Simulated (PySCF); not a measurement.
Spinor energies of U⁸⁶⁺ (uranium, charge +86)

Start: [He] 2s2 2p2; 2p1/2 filled at m_j = -1/2, +1/2. Calculated with PySCF 2.14 in an uncontracted even-tempered set (16 s from 86 bohr⁻², ratio 2.4; 13 p from 110 bohr⁻², ratio 2.4; 5 d from 360 bohr⁻², ratio 2.6; 4 f from 540 bohr⁻², ratio 2.6): generalised Hartree-Fock with the X2C-1e Hamiltonian and a Gaussian nucleus; one run each with spin-orbit coupling (SO) switched off, then screened by Boettger's factors.

| spinor shell | electrons | ε, spin-free (eV) | ε, screened SO (eV) | weight of nominal j (screened SO) | rms radius, screened SO (bohr) |
| --- | --- | --- | --- | --- | --- |
| 1s1/2 | 2 | -127419.9 | -127238.3 | 1.000 | 0.0152 |
| 2s1/2 | 2 | -31592.8 | -31536.4 | 1.000 | 0.0601 |
| 2p1/2 | 2 | -28193.6 | -31127.7 | 1.000 | 0.0500 |

```
   quantity     spin-free   screened SO
E (hartree)  -14120.05149  -14339.85098
        M_J             0             0
       ⟨J²⟩         2.000         0.000
       ⟨L²⟩         2.000         1.333
       ⟨S²⟩         2.000         1.333
```

Breit and QED terms are absent; they matter most for the inner s and p1/2 levels.

Densities and radii are taken from the X2C orbitals without a picture-change correction, which distorts them close to the nucleus.

Without spin-orbit coupling the j labels of p, d and f shells carry no meaning; the spin-free column gives the mean over the occupied spinors of each nl shell.

Timing: of two timed runs behind this, the shorter took 3.4 s of wall time and the longer 7.1 s, on one thread of Arm Neoverse V1. The hosts were shared, so the times are rough. Work shared with other runs, such as the integrals, isn't counted.
